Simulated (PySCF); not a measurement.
Someone meant to run TPSS/3-21G (PySCF) on F$_{6}$Se, charge +1, doublet, at a GFN2-xTB geometry (a state made from the parent by changing its charge; the spin is typed, not shown lowest).

The PySCF input:
```python
from pyscf import gto, scf, dft

mol = gto.Mole()
mol.atom = '''
F     0,97457506   -1.34187171   -0.50462018
Se   -0.01830579   -0.02215590   -0.00520098
F     1.23203182    1.09081494   -0.49112291
F    -1.25281179   -1.10992342    0.49100163
F    -0.70622335    0.07384453   -1.58432304
F     0.68996947   -0.08930163    1.57800609
F    -0.98846126    1.32418917    0.50049870
'''
mol.basis = '3-21g'
mol.charge = 1
mol.spin = 1
mol.verbose = 4
mol.build()

mf = dft.UKS(mol)
mf.xc = 'tpss'
mf.kernel()
```

The log (banner, timings and long lists left out):

```
cycle= 18 E= -2983.32939303319  delta_E= -0.0178  |g|= 0.95  |ddm|= 1.34
cycle= 19 E= -2984.10624184814  delta_E= -0.777  |g|= 1.07  |ddm|= 2.07
cycle= 20 E= -2985.21699486619  delta_E= -1.11  |g|= 0.234  |ddm|= 0.979

cycle= 21 E= -2984.13619357707  delta_E= 1.08  |g|= 1.02  |ddm|= 0.972
cycle= 22 E= -2985.21023891257  delta_E= -1.07  |g|= 0.277  |ddm|= 0.968

cycle= 23 E= -2984.16870949385  delta_E= 1.04  |g|= 0.982  |ddm|= 0.969

cycle= 24 E= -2984.15070312818  delta_E= 0.018  |g|= 1.01  |ddm|= 0.952

cycle= 25 E= -2984.14802192906  delta_E= 0.00268  |g|= 1.01  |ddm|= 0.0462

cycle= 26 E= -2984.12809782251  delta_E= 0.0199  |g|= 1.01  |ddm|= 0.0998

cycle= 27 E= -2983.40151037545  delta_E= 0.727  |g|= 1.01  |ddm|= 2.07
cycle= 28 E= -2985.22355383999  delta_E= -1.82  |g|= 0.179  |ddm|= 1.83
cycle= 29 E= -2984.95828341491  delta_E= 0.265  |g|= 0.462  |ddm|=  1.3
cycle= 30 E= -2984.96535433414  delta_E= -0.00707  |g|= 0.438  |ddm|= 0.058
cycle= 31 E= -2984.96474464767  delta_E= 0.00061  |g|= 0.439  |ddm|= 0.0344
cycle= 32 E= -2984.96360406052  delta_E= 0.00114  |g|= 0.441  |ddm|= 0.0434
cycle= 33 E= -2985.22564132593  delta_E= -0.262  |g|= 0.163  |ddm|=  1.3
cycle= 34 E= -2984.96630618157  delta_E= 0.259  |g|= 0.436  |ddm|=  1.3
cycle= 35 E= -2984.96871336727  delta_E= -0.00241  |g|= 0.434  |ddm|= 0.0477
cycle= 36 E= -2985.22467416  delta_E= -0.256  |g|= 0.17  |ddm|=  1.3
cycle= 37 E= -2985.22465414151  delta_E= 2e-05  |g|= 0.172  |ddm|= 0.0225
cycle= 38 E= -2985.22356310758  delta_E= 0.00109  |g|= 0.184  |ddm|= 0.00811
cycle= 39 E= -2983.39710163362  delta_E= 1.83  |g|= 1.03  |ddm|= 1.83
cycle= 40 E= -2983.39818722185  delta_E= -0.00109  |g|= 1.03  |ddm|= 0.00442
cycle= 41 E= -2983.39725174534  delta_E= 0.000935  |g|= 1.03  |ddm|= 0.00891
cycle= 42 E= -2983.42087253803  delta_E= -0.0236  |g|= 0.989  |ddm|= 0.0337

cycle= 43 E= -2984.16289451127  delta_E= -0.742  |g|= 1.01  |ddm|= 2.08

cycle= 44 E= -2984.1398989383  delta_E= 0.023  |g|= 1.05  |ddm|= 0.0345

cycle= 45 E= -2984.10974744021  delta_E= 0.0302  |g|= 1.11  |ddm|= 0.97

cycle= 46 E= -2984.09240732598  delta_E= 0.0173  |g|= 1.16  |ddm|= 0.252
cycle= 47 E= -2959.17269184786  delta_E= 24.9  |g|= 3.51  |ddm|= 4.25
cycle= 48 E= -2983.59656582519  delta_E= -24.4  |g|= 1.62  |ddm|= 4.19
cycle= 49 E= -2983.81883461388  delta_E= -0.222  |g|= 1.45  |ddm|= 0.848
cycle= 50 E= -2976.26511991209  delta_E= 7.55  |g|= 1.72  |ddm|= 3.12
SCF not converged.
SCF energy = -2976.26511991209 after 50 cycles  <S^2> = 0.75088126  2S+1 = 2.0008811
```

Task: Why isn't this the intended calculation, and what should change?

Result: A coordinate of atom 1 has a decimal comma. The run doesn't converge: `SCF not converged.`. Mend: use a decimal point.
```diff
 mol.atom = '''
-F     0,97457506   -1.34187171   -0.50462018
+    F     0.97457506   -1.34187171   -0.50462018
```
The mended run converges to -2985.28555 Eh.
